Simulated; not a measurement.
Values are calculated unless marked as measured or tabulated.
Am I, 95 electrons, occupied as [Rn] 5f7 7s2 (the NIST ground configuration). Code: a radial shooting solver on a logarithmic mesh with Libxc functionals. Model: non-relativistic Kohn-Sham, exchange-only B88, spin-polarised, spherical densities, point nucleus; open shells are filled with parallel spins first (spin-orbit coupling, left out, can overturn this in heavy ions); relativity is left out, which matters for an element this heavy.

Normalised radial functions P(r) = r R(r), r in bohr:

r	5f up	7s down
0.003227	0.0000	0.0217
0.005257	0.0000	0.0283
0.008633	0.0001	0.0308
0.01406	0.0005	0.0205
0.02309	0.0028	-0.0104
0.03792	0.0147	-0.0464
0.06178	0.0626	-0.0292
0.1014	0.2069	0.0553
0.1653	0.4398	0.0288
0.2714	0.4468	-0.0970
0.4421	-0.1602	0.0622
0.726	-0.8937	0.0779
1.192	-0.8833	-0.2158
1.942	-0.4366	-0.0244
3.189	-0.1177	0.4167
5.195	-0.0168	0.4647
8.532	-0.0008	0.1839
13.9	0.0000	0.0236

5f up: eigenvalue -9.896 eV, 1 radial node at r = 0.402 bohr, <r> = 1.19 bohr, 90 % of the charge inside 1.90 bohr. 7s down: eigenvalue -2.548 eV, 6 radial nodes at r = 0.0202, 0.0744, 0.182, 0.390, 0.822, 1.99 bohr, <r> = 5.03 bohr, 90 % of the charge inside 7.45 bohr.

Run time: the calculation behind this took 0.63 s on one thread (processor not recorded).
